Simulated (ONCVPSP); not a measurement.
**Plane-wave convergence, ONCV potential for nobelium (No)**

- Element: nobelium (No)
- Generator: ONCVPSP 4.0.1
- Type: optimised norm-conserving Vanderbilt (ONCV)
- Functional: PBE
- Relativity: scalar-relativistic
- Frozen core: [Xe] 4f14 5d10
- Valence charge: 24
- Reference configuration: 5f14 6s2 6p6 7s1.5 7p0.5
- Partial waves: 6s+7s: rc 1.90 bohr, ncon 4, nbas 7, qcut 6.4 1/bohr, 2 projectors; 6p+7p: rc 2.55 bohr, ncon 5, nbas 8, qcut 6.1 1/bohr, 2 projectors; d scattering state at 0.07 Ha: rc 2.60 bohr, ncon 4, nbas 8, qcut 4 1/bohr, 2 projectors, debl 0.3 Ha; 5f: rc 1.35 bohr, ncon 3, nbas 8, qcut 10.3 1/bohr, 3 projectors, debl 4 Ha
- Local potential: polynomial inside 1.35 bohr (lpopt 5, dvloc0 4 Ha)
- Core correction: Teter function, fcfact 1.75, rcfact 1.05

In the d channel the program set the typed energies aside and used 0.050, 0.350 Ha.

Q: For each optimised wave give the share of its norm inside rc, the residual kinetic energy above qcut (Ha) and the cutoffs (Ha) for errors of 10, 1, 0.1 and 0.01 mHa per electron.

A:

| wave | norm inside rc | residual KE | 10 mHa | 1 mHa | 0.1 mHa | 0.01 mHa |
| --- | --- | --- | --- | --- | --- | --- |
| 6s | 0.950 | 6.8e-06 | 11.8 | 15.3 | 17.8 | 20.4 |
| 7s | 0.052 | 6.8e-06 | 8.9 | 13.9 | 17.2 | 20.2 |
| 6p | 0.948 | 6.7e-07 | 5.2 | 7.9 | 13.5 | 16.1 |
| 7p | 0.026 | 1.9e-07 | 3.1 | 5.0 | 9.8 | 14.3 |
| d projector 1 | 0.086 | 2.1e-05 | 3.2 | 5.2 | 6.9 | 10.0 |
| d projector 2 | 0.229 | 1.0e-04 | 4.7 | 6.5 | 8.0 | 14.3 |
| 5f | 0.784 | 4.3e-04 | 44.0 | 50.8 | 146.3 | 274.6 |
| f projector 2 | 0.082 | 9.9e-04 | 45.0 | 53.4 | 138.0 | 236.2 |
| f projector 3 | 0.099 | 5.2e-03 | 50.8 | 66.8 | 123.3 | 254.8 |

The occupied waves need 51 Ha and 146 Ha for 1 and 0.1 mHa. Note: no bound ghost flagged; GHOST(+) flagged for s at 124.6 eV.

The ONCVPSP run behind this took 14 s on one thread (processor not recorded).
